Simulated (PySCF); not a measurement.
Al(H)(OH)(OtBu), C4H11AlO2, SMILES CC(C)(C)[O][AlH][OH], singlet (GFN2-xTB optimised geometry):

```
18

Al    -1.520    -0.067     0.000
H     -2.175     1.279     0.000
O     -2.548    -1.349    -0.001
H     -3.155    -2.075     0.000
O      0.123    -0.067     0.000
C      1.517     0.036     0.003
C      2.070    -0.761     1.189
C      2.058    -0.533    -1.312
C      1.903     1.513     0.135
H      3.155    -0.694     1.222
H      1.779    -1.804     1.097
H      1.660    -0.369     2.117
H      1.764    -1.576    -1.410
H      3.142    -0.463    -1.342
H      1.642     0.022    -2.151
H      1.494     1.916     1.059
H      1.488     2.075    -0.698
H      2.983     1.628     0.142
```

Level of theory: CAM-B3LYP/def2-SVP (PySCF).

### Question
What are the frontier orbital energies and the dipole moment?

### Answer
HOMO-2 -9.82 eV, HOMO-1 -9.28 eV, HOMO -9.03 eV, LUMO 1.53 eV, LUMO+1 1.59 eV; dipole moment 1.34 D.

On the same geometry PBE/def2-SVP (PySCF 2.14.0) gives HOMO-2 -6.75 eV, HOMO-1 -6.36 eV, HOMO -6.11 eV, LUMO -0.21 eV, LUMO+1 -0.15 eV; dipole moment 1.35 D.

Meta-Löwdin charges at CAM-B3LYP/def2-SVP: Al1 0.95, H2 -0.20, O3 -0.73, H4 0.34, O5 -0.63, C6 0.29, C7 -0.29, C8 -0.29, C9 -0.29, H10 0.09, H11 0.09, H12 0.09, H13 0.09, H14 0.09, H15 0.09, H16 0.09, H17 0.10, H18 0.09.
